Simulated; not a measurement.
Mg4+, configuration [He] 2s1.75 2p4 3s0.25 (fractional occupations, a model configuration). Calculated with a radial shooting solver on a logarithmic mesh with Libxc functionals: scalar-relativistic Kohn-Sham, LDA (Slater exchange, Perdew-Zunger correlation), spin-polarised, spherical densities, finite nucleus; open shells are filled with parallel spins first; Fermi nuclear charge, rms radius 3.057 fm.

Local quantities along the radius. ELF = 1/(1 + alpha^2) is the electron localisation function; alpha = (tau - tau_W)/tau_unif compares the Pauli kinetic energy density with that of the uniform gas (summed over spins); s = |grad rho|/(2 (3 pi^2)^(1/3) rho^(4/3)) is the reduced gradient. tau is taken from the large components.

r (bohr)    ELF     alpha       s
0.005886  1.000  0.006465  0.4135
0.006637  1.000  0.006604  0.4136
0.007423  1.000  0.006759  0.4142
0.00837   1.000  0.006954  0.4155
0.009362  1.000  0.007169  0.4172
0.01056   1.000  0.007441  0.4196
0.01181   1.000  0.007741  0.4225
0.01331   1.000  0.008121  0.4263
0.01489   1.000  0.008544  0.4306
0.01679   1.000  0.009085  0.4360
0.01878   1.000  0.009693  0.4420
0.02117   1.000   0.01048  0.4495
0.02368   1.000   0.01138  0.4576
0.0267    1.000   0.01258  0.4677
0.02986   1.000   0.01396  0.4786
0.03367   1.000   0.01585  0.4921
0.03766   1.000   0.01810  0.5068
0.04246   1.000   0.02125  0.5250
0.0475    0.999   0.02515  0.5447
0.05312   0.999   0.03037  0.5675
0.0599    0.999   0.03812  0.5959
0.067     0.998   0.04836  0.6267
0.07554   0.996   0.06433  0.6652
0.08449   0.993   0.08658  0.7068
0.09526   0.985    0.1233  0.7579
0.1066    0.970    0.1773  0.8115
0.1201    0.932    0.2707  0.8736
0.1344    0.855    0.4124  0.9315
0.1515    0.699    0.6559  0.9828
0.1695    0.501    0.9976   1.003
0.1911    0.316     1.472  0.9684
0.2137    0.218     1.896  0.8644
0.241     0.187     2.086  0.6893
0.2695    0.217     1.902  0.5189
0.3039    0.316     1.470  0.3914
0.3399    0.466     1.071  0.3439
0.3832    0.632    0.7630  0.3550
0.4286    0.744    0.5859  0.4025
0.4833    0.814    0.4775  0.4778
0.5406    0.847    0.4252  0.5657
0.6046    0.859    0.4054  0.6716
0.6817    0.853    0.4146  0.8111
0.7625    0.828    0.4557  0.9748
0.8597    0.765    0.5535   1.200
0.9616    0.646    0.7406   1.470
1.084     0.424     1.166   1.830
1.213     0.201     1.994   2.207
1.367     0.075     3.504   2.539
1.529     0.043     4.712   2.626
1.724     0.053     4.229   2.511
1.929     0.121     2.689   2.519
2.175     0.351     1.359   2.916
2.432     0.685    0.6780   3.722
2.743     0.905    0.3240   5.167
3.068     0.973    0.1675   7.346
3.459     0.993   0.08583   11.25
3.869     0.998   0.04762   17.63
4.362     0.999   0.02621   30.42
4.879     1.000   0.01543   54.22

On this mesh the ELF has minima near r = 0.24, 1.5 bohr, which separate the shells, and maxima near 0.60 (0.86).

Timing: the calculation behind this took 0.07 s (wall time) on one thread of Arm Neoverse V2. The host was shared, so the time is rough.
